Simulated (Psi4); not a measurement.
The Psi4 input:
```
memory 2 GB

molecule mol {
0 1
C    -0.011482    0.021363   -1.191901
C     0.000930   -0.001730    0.096497
H     0.002496    0.948264   -1.730061
H    -0.036141   -0.885664   -1.762560
O     0.012120   -0.022550    1.258131
}

set {
  basis 6-31g
  reference rks
}

energy('pbe0')
print_variables()
```

Task: What does this run give for the number of basis functions, total energy, nuclear repulsion energy, dipole moment?

Result: 
```yaml
number_of_basis_functions: 31
total_energy: -152.3677 Eh
nuclear_repulsion_energy: 59.0017 Eh
dipole_moment: 1.81 D
```
